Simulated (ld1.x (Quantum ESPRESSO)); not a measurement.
# Building the TM potential for La (PBE, scalar-relativistic).

La, norm-conserving Troullier–Martins (Kleinman–Bylander form), made with ld1.x (Quantum ESPRESSO) 7.5 (PBE, scalar-relativistic). Core [Kr] 4d10, reference 4f0 5s2 5p6 5d1 6s2 6p0. Waves: 5s (bound): rc 1.55 bohr; 5p (bound): rc 2.75 bohr; 5d (bound): rc 2.10 bohr; 4f (bound, empty): rc 1.90 bohr. Local part: all-electron potential smoothed inside 2.65 bohr (lloc = -1). Core correction: Bessel-smoothed model core, default radius (core density twice the valence density).

Occupied shells without a wave of their own: 6s. They enter only through the test configuration that unscreens the potential, and ld1.x also counts them in the model core charge.

All-electron outer shells of the reference configuration (PBE, scalar-relativistic, ld1.x):

| shell | level (eV) | outermost node (bohr) | outermost maximum (bohr) |
| --- | --- | --- | --- |
| 4p | -200.00 | 0.34 | 0.63 |
| 4d | -103.85 | 0.32 | 0.68 |
| 5s | -38.92 | 0.77 | 1.41 |
| 5p | -22.40 | 0.83 | 1.58 |
| 4f | -4.35 | – | 0.75 |
| 6s | -3.68 | 1.86 | 3.84 |
| 5d | -3.09 | 0.95 | 2.21 |
| 6p | -1.35 | 2.21 | 4.93 |

(1) Does this generation succeed?

Results:

(1) No. ld1.x (Quantum ESPRESSO) 7.5 stopped with "run_pseudo: Errors in PS-KS equation": the pseudo-atom solver did not find the valence states with the expected number of nodes, which is the usual sign of a ghost state. Before that it printed "Warning: n=2, l=0 expected 1 nodes, found 2".

The run behind this lasted 0.79 s of wall time on one thread (processor not recorded).
